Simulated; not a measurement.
Results of a calculation; reference values are marked as such.
All-electron atom: No39+ in [Kr] 4d10 4f14 5s2 5p1.

Code: a radial shooting solver on a logarithmic mesh with Libxc functionals. Model: non-relativistic Kohn-Sham, LB94 model potential, spin-polarised, spherical densities, point nucleus; open shells are filled with parallel spins first (spin-orbit coupling, left out, can overturn this in heavy ions); relativity is left out, which matters for an element this heavy.

Energy parts (eV):
| part | energy |
|---|---|
| kinetic | 872642.16 |
| electron-nucleus | -1981242.79 |
| Hartree | 249379.22 |
(The LB94 potential has no energy functional, so no total or exchange-correlation energy is given.)

Orbitals (lengths in bohr, moments of r in powers of bohr; <r^-3> diverges for s and p1/2; r(max) is where P^2 peaks; r(90%) holds 90 % of the orbital's charge):
1s up: occ. 1; eigenvalue (eV) -126087.9; r(max) 0.009840; r(90%) 0.0263; <1/r> 101.5
1s down: occ. 1; eigenvalue (eV) -126087.8; r(max) 0.009840; r(90%) 0.0263; <1/r> 101.5
2s up: occ. 1; eigenvalue (eV) -23453.80; r(max) 0.05305; r(90%) 0.0943; <1/r> 24.18
2s down: occ. 1; eigenvalue (eV) -23453.58; r(max) 0.05305; r(90%) 0.0943; <1/r> 24.18
2p up: occ. 3; eigenvalue (eV) -22823.84; r(max) 0.04099; r(90%) 0.0836; <r^-3> 39020; <1/r> 24.25
2p down: occ. 3; eigenvalue (eV) -22823.46; r(max) 0.04099; r(90%) 0.0836; <r^-3> 39020; <1/r> 24.25
3s up: occ. 1; eigenvalue (eV) -7082.246; r(max) 0.1423; r(90%) 0.221; <1/r> 9.636
3s down: occ. 1; eigenvalue (eV) -7081.992; r(max) 0.1423; r(90%) 0.221; <1/r> 9.636
3p up: occ. 3; eigenvalue (eV) -6765.339; r(max) 0.1330; r(90%) 0.213; <r^-3> 9079; <1/r> 9.613
3p down: occ. 3; eigenvalue (eV) -6765.046; r(max) 0.1330; r(90%) 0.213; <r^-3> 9079; <1/r> 9.613
3d up: occ. 5; eigenvalue (eV) -6172.564; r(max) 0.1030; r(90%) 0.190; <r^-3> 1674; <1/r> 9.579
3d down: occ. 5; eigenvalue (eV) -6172.327; r(max) 0.1030; r(90%) 0.190; <r^-3> 1674; <1/r> 9.579
4s up: occ. 1; eigenvalue (eV) -2795.349; r(max) 0.3046; r(90%) 0.446; <1/r> 4.501
4s down: occ. 1; eigenvalue (eV) -2795.365; r(max) 0.3046; r(90%) 0.446; <1/r> 4.499
4p up: occ. 3; eigenvalue (eV) -2642.395; r(max) 0.3001; r(90%) 0.447; <r^-3> 2528; <1/r> 4.440
4p down: occ. 3; eigenvalue (eV) -2642.413; r(max) 0.3001; r(90%) 0.447; <r^-3> 2525; <1/r> 4.438
4d up: occ. 5; eigenvalue (eV) -2356.380; r(max) 0.2855; r(90%) 0.444; <r^-3> 439.0; <1/r> 4.323
4d down: occ. 5; eigenvalue (eV) -2356.419; r(max) 0.2855; r(90%) 0.444; <r^-3> 438.6; <1/r> 4.321
4f up: occ. 7; eigenvalue (eV) -1958.772; r(max) 0.2347; r(90%) 0.425; <r^-3> 122.3; <1/r> 4.149
4f down: occ. 7; eigenvalue (eV) -1958.761; r(max) 0.2347; r(90%) 0.425; <r^-3> 122.3; <1/r> 4.147
5s up: occ. 1; eigenvalue (eV) -1471.934; r(max) 0.5741; r(90%) 0.790; <1/r> 2.452
5s down: occ. 1; eigenvalue (eV) -1471.875; r(max) 0.5734; r(90%) 0.789; <1/r> 2.459
5p up: occ. 1; eigenvalue (eV) -1401.521; r(max) 0.5798; r(90%) 0.803; <r^-3> 916.7; <1/r> 2.403
5p down: occ. 0; eigenvalue (eV) -1401.375; r(max) 0.5791; r(90%) 0.802; <r^-3> 922.8; <1/r> 2.410

The highest occupied level is 5p up at -1401.5 eV. The density falls to 0.001 e/bohr^3 at r = 1.24 bohr. Spin moment in Bohr magnetons: 1. The spin density at the nucleus is -2.616 e/bohr^3 (1s -1.115, 2s 1.046, 3s 0.723, 4s 2.519, 5s -5.789).

The run behind this took 0.18 s (wall time) on one thread (processor not recorded).
